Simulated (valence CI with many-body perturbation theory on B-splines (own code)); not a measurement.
**Ladder of approximations for Fm⁶⁶⁺**

Computed by configuration interaction combined with many-body perturbation theory (CI+MBPT): six valence electrons over a frozen Dirac-Fock core [Ar] 3d10, a basis of 9 s, 9 p, 8 d, 6 f, 3 g, 1 h functions for each j, with the one-electron correlation potential Σ1 (screened to all orders), the two-electron term Σ2, the three-electron term Σ3, Breit, model QED; selected single and double excitations, second order for the rest, scaled by the run's own slope (own B-spline code, finite nucleus).

No measured spectrum was set against this ion. As an estimate, large intervals hold to a few tenths of a per cent, small ones and those within an open d or f shell to about a per cent. Among the levels kept, up to 690 cm⁻¹ of a level comes from second order outside the variational space, and about a tenth of that is noise between levels of different J, which matters for small intervals.

Each rung adds one term. CI alone is the Dirac-Coulomb CI over the frozen core; QED comes last and gives the full result, which names the levels. Energies are above (4s^2 4p1/2^2 4p3/2^2) J=2 on the same rung, in eV.

Levels are named by their leading jj configuration (3d3/2^4 stands for four electrons in 3d with j = 3/2), which in mixed levels can hold well under half, so a name can repeat and another be missing. Letters in brackets count levels of one name in rising energy.

```tsv
Level	CI alone	Σ1	Σ2	Σ3	Breit	QED	Full
(4s^2 4p1/2^2 4p3/2^2) J=0	13.72	+0.001	-0.118	-0.049	+0.158	-0.009	13.71
(4s^2 4p1/2^2 4p3/2 4d3/2) J=2	252.70	-0.396	-0.330	+0.052	-0.406	-1.110	250.51
(4s^2 4p1/2^2 4p3/2 4d3/2) J=0	257.21	-0.395	-0.349	+0.051	-0.192	-1.115	255.21
(4s^2 4p1/2^2 4p3/2 4d3/2) J=1	258.90	-0.395	-0.444	+0.038	-0.386	-1.120	256.59
(4s^2 4p1/2^2 4p3/2 4d3/2) J=3	259.36	-0.395	-0.363	+0.025	-0.566	-1.108	256.96
(4s^2 4p1/2^2 4p3/2 4d5/2) J=4	352.05	-0.167	-0.369	+0.059	-2.145	-0.895	348.53
(4s^2 4p1/2^2 4p3/2 4d5/2) J=2	359.47	-0.166	-0.706	+0.040	-2.024	-0.904	355.71
(4s^2 4p1/2^2 4p3/2 4d5/2) J=3	375.32	-0.167	-1.272	-0.039	-2.094	-0.899	370.85
(4s^2 4p1/2^2 4p3/2 4d5/2) J=1	381.18	-0.165	-1.061	-0.070	-1.868	-0.904	377.11
(4s^2 4p1/2 4p3/2^3) J=1	487.82	+0.618	+0.638	+0.015	-5.107	+0.140	484.13
(4s^2 4p1/2 4p3/2^3) J=2	494.30	+0.616	+0.536	-0.009	-5.215	+0.141	490.37
(4s^2 4p1/2^2 4d3/2^2) J=2	510.51	-0.790	-0.721	+0.090	-0.816	-2.222	506.05
(4s^2 4p1/2^2 4d3/2^2) J=0	525.01	-0.787	-0.869	+0.037	-0.562	-2.222	520.61
(4s^2 4p1/2^2 4d3/2 4d5/2) J=3	614.73	-0.538	-1.018	+0.077	-2.501	-1.947	608.80
(4s^2 4p1/2^2 4d3/2 4d5/2) J=4	617.98	-0.494	-0.840	+0.066	-2.715	-1.828	612.17
(4s^2 4p1/2^2 4d3/2 4d5/2) J=2	621.31	-0.541	-1.170	+0.059	-2.456	-1.962	615.24
(4s^2 4p1/2^2 4d3/2 4d5/2) J=1	625.60	-0.559	-1.346	+0.051	-2.206	-2.014	619.52
(4s^2 4p1/2^2 4p3/2 4f5/2) J=3	641.52	-0.281	-1.034	-0.299	-2.820	-1.207	635.87
(4s^2 4p1/2^2 4p3/2 4f5/2) J=2	646.69	-0.273	-1.038	-0.341	-2.785	-1.185	641.07
(4s^2 4p1/2^2 4p3/2 4f5/2) J=1	648.99	-0.257	-0.973	-0.355	-2.639	-1.151	643.62
(4s^2 4p1/2^2 4p3/2 4f5/2) J=4	655.18	-0.291	-1.315	-0.369	-3.131	-1.272	648.80
(4s 4p1/2^2 4p3/2^3) J=2	669.72	+0.391	+0.214	+0.100	-1.910	-3.686	664.83
(4s^2 4p1/2^2 4p3/2 4f7/2) J=5	676.33	-0.086	-0.834	-0.366	-4.075	-1.037	669.93
(4s^2 4p1/2^2 4p3/2 4f7/2) J=3	676.45	-0.090	-0.891	-0.361	-3.857	-1.041	670.21
(4s^2 4p1/2^2 4p3/2 4f7/2) J=4	677.94	-0.139	-0.856	-0.357	-3.836	-1.135	671.62
(4s^2 4p1/2^2 4p3/2 4f7/2) J=2	688.02	-0.099	-0.953	-0.434	-3.689	-1.071	681.78
(4s 4p1/2^2 4p3/2^3) J=1	689.34	+0.379	-0.246	+0.067	-2.108	-3.460	683.97
(4s^2 4p1/2^2 4d5/2^2) J=4	733.06	-0.316	-1.925	-0.077	-4.187	-1.750	724.80
(4s^2 4p1/2 4p3/2^2 4d3/2) J=2 [a]	733.46	+0.222	+0.380	+0.109	-5.690	-0.973	727.51
(4s^2 4p1/2^2 4d5/2^2) J=2	735.53	-0.322	-1.824	-0.035	-3.961	-1.773	727.62
(4s^2 4p1/2 4p3/2^2 4d3/2) J=1 [a]	733.78	+0.226	+0.277	+0.107	-5.533	-1.032	727.82
```

The middle columns are the shifts that each term adds.

Problem. How does the ionisation energy move along the ladder, and which term matters most?

Solution. CI alone 4762.2, + Σ1 4763.9, + Σ2 4764.7, + Σ3 4764.0, + Breit 4759.5, + QED 4758.6 eV. The largest step is Breit, -4.6 eV. NIST lists 4760 ± 40 eV (theoretical).

Cost: the calculation behind this needed 11 min of wall time on one thread of Intel Xeon at 2.3 GHz. The host was shared, so the time is rough.
